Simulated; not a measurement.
Computed with an electronic-structure code on PBE0-D4/def2-TZVP structures; ΔE is electronic, products minus reactants. CBS: MP2 limit from def2 TZ/QZ plus the TZ coupled-cluster correction, frozen cores. DFT in def2-TZVPP. B3LYP here is the variant with VWN-RPA as its local correlation; programs differ in this. For Br outer-core shells are correlated without core-valence functions, which leaves a few kJ/mol of doubt a bond. Scalar relativity is left out up to krypton. Each species was taken in one conformer, which may not be the lowest.

Reaction (formal exchange of groups at a B–C bond): `CB(Cl)Br` + `CCCC(=O)N(C)C` → `CCB(Cl)Br` + `CCC(=O)N(C)C`

Question: Is it downhill or uphill in electronic energy at CCSD(T)/CBS, and by how much? (An estimate is asked.)

Answer: Computed: Uphill: ΔE = +9.6 kJ/mol.

Question: What do these levels give: PBE-D4, B3LYP-D4, ωB97X-V, PBE, r2SCAN, PBE0, B3LYP, HF/def2-TZVPP, CCSD(T)/def2-TZVPP, HF/def2-QZVPP, SCS-MP2/def2-QZVPP, CCSD/CBS(def2)? (Estimate.)

Answer: Computed: PBE-D4 9.6, B3LYP-D4 9.2, ωB97X-V 10.4, PBE 11.3, r2SCAN 12.0, PBE0 11.8, B3LYP 12.1, HF/def2-TZVPP 13.2, CCSD(T)/def2-TZVPP 9.7, HF/def2-QZVPP 13.2, SCS-MP2/def2-QZVPP 8.8, CCSD/CBS(def2) 10.2 kJ/mol.

Largest T1 diagnostic among the species: 0.013.

In def2-TZVPP, CCSD(T) changes the Hartree–Fock value by −3.5 kJ/mol (the triples alone add −0.6 kJ/mol) and MP2 changes it by −4.7 kJ/mol.

Wall times of runs on species here (7 to 21 atoms): PBE-D4/def2-TZVPP single point (4 runs), 2.9 to 6.5 s each on 2 to 4 threads, plus one NVIDIA H100 GPU for 2 of the runs; PBE0-D4/def2-TZVP vibrational analysis (2 runs), 2.9 to 3.1 min each on 2 to 4 threads. The processor was AMD EPYC 7R13 (where recorded). Some hosts and some GPUs were shared with other jobs. The program was a development build.
